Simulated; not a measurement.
Species: Cd3+. Configuration: [Kr] 4d9. Method: scalar-relativistic Kohn-Sham, PBE, spin-polarised, spherical densities, finite nucleus; open shells are filled with parallel spins first (spin-orbit coupling, left out, can overturn this in heavy ions); Fermi nuclear charge, rms radius 4.6087 fm; computed with a radial shooting solver on a logarithmic mesh with Libxc functionals.

Normalised radial functions P(r) = r R(r), r in bohr:

r         4s down    4p up  4d down
0.004253   0.1620   0.0109   0.0001
0.005627   0.1954   0.0178   0.0002
0.007505   0.2305   0.0293   0.0005
0.00993    0.2603   0.0470   0.0010
0.01314    0.2776   0.0743   0.0022
0.01739    0.2703   0.1146   0.0048
0.023      0.2236   0.1713   0.0100
0.03044    0.1233   0.2444   0.0204
0.04027   -0.0347   0.3269   0.0404
0.05328   -0.2302   0.3981   0.0764
0.0705    -0.4031   0.4185   0.1367
0.09328   -0.4539   0.3352   0.2274
0.1234    -0.2844   0.1086   0.3435
0.1633     0.1093  -0.2346   0.4566
0.2178     0.5554  -0.5607   0.5062
0.2882     0.6874  -0.6193   0.4092
0.3813     0.2846  -0.2645   0.1209
0.5045    -0.4936   0.3974  -0.3125
0.6675    -1.1314   0.9951  -0.7377
0.8832    -1.2120   1.1699  -0.9700
1.169     -0.8192   0.9003  -0.9274
1.546     -0.3638   0.4788  -0.6894
2.046     -0.1024   0.1721  -0.4007
2.707     -0.0167   0.0389  -0.1751
3.582     -0.0013   0.0048  -0.0523
4.739     0.0000   0.0003  -0.0093
6.27      0.0000   0.0000  -0.0008

4s down: eigenvalue -141.01 eV, 3 radial nodes at r = 0.0381, 0.153, 0.426 bohr, <r> = 0.876 bohr, 90 % of the charge inside 1.27 bohr. 4p up: eigenvalue -102.67 eV, 2 radial nodes at r = 0.136, 0.430 bohr, <r> = 0.952 bohr, 90 % of the charge inside 1.40 bohr. 4d down: eigenvalue -45.408 eV, 1 radial node at r = 0.415 bohr, <r> = 1.20 bohr, 90 % of the charge inside 1.86 bohr.

Run time: the run behind this needed 0.21 s on one thread (processor not recorded).
